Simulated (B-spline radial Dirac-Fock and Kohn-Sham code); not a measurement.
Conversion-electron coefficients: Fl, 35.2 keV

Z = 114 (flerovium), transition energy 35.2 keV. Calculated with a radial atomic solver, using a Dirac-Hartree-Slater potential of the neutral atom with a Latter tail (no hole, which puts coefficients of high multipoles low close above an edge), finite nucleus with surface currents. The K shell is not open to conversion at this energy. Subshells that would emit electrons below 1 keV are left out.

```tsv
subshell	electron energy (keV)	E1	E3	E4	E5	M3
L3	6.77	0.975	138000	1.45e+06	7.13e+06	4.11e+06
M1	24.01	0.0781	2280	38000	556000	267000
M2	24.48	0.143	121000	3.35e+06	6.52e+07	11700
M3	27.43	0.194	58500	1.39e+06	2.37e+07	1.60e+06
M4	28.21	0.0756	10100	4.67e+06	4.28e+08	19400
M5	28.70	0.0837	22400	4.87e+06	3.54e+08	42800
N1	31.96	0.0250	1040	25100	549000	99300
N2	32.20	0.0408	42100	1.50e+06	3.96e+07	5140
N3	33.04	0.0546	19200	525000	1.07e+07	518000
N4	33.43	0.0220	3640	1.82e+06	1.90e+08	7610
N5	33.56	0.0244	8270	1.89e+06	1.53e+08	16000
N6	34.07	0.00191	24.4	4970	8.40e+06	78.3
N7	34.11	0.00219	6.52	23800	1.24e+07	1.26
total		1.78	453000	2.36e+07	1.43e+09	6.93e+06
```

Problem. For a pure M3 transition, what fraction of decays emits a photon?

Solution. 1/(1 + α) = 1.44e-07 with the total α = 6.93e+06; the total includes the outer subshells that are not listed.
